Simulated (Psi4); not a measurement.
IZn, doublet, at a GFN2-xTB geometry (such geometries of metal compounds can be far from the true shape) (the spin is typed, not shown lowest) (all electrons, no relativity).

The Psi4 input:
```
memory 2 GB

molecule {
0 2
Zn   -0.00000000   -0.00000000   -1.67739996
I     0.00000000    0.00000000    0.94947168
}

set {
  basis sto-3g
  reference uhf
  scf_type pk
}

energy('scf')
print_variables()
```

Task: Estimate the number of basis functions that HF/STO-3G run with Psi4 returns for this input.

Result: 45

Task: The SCF converged on a state with a hole in the Zn 3d shell (the unpaired electron is in a δ orbital). What is the computed dipole moment of this state (HF/STO-3G)?

Result: 4.12 D

This dipole moment isn't that of the ground state expected for ZnI, which has a filled Zn 3d shell and its unpaired electron in a σ orbital. A converged SCF can end on such a wrong state, so check the occupations.
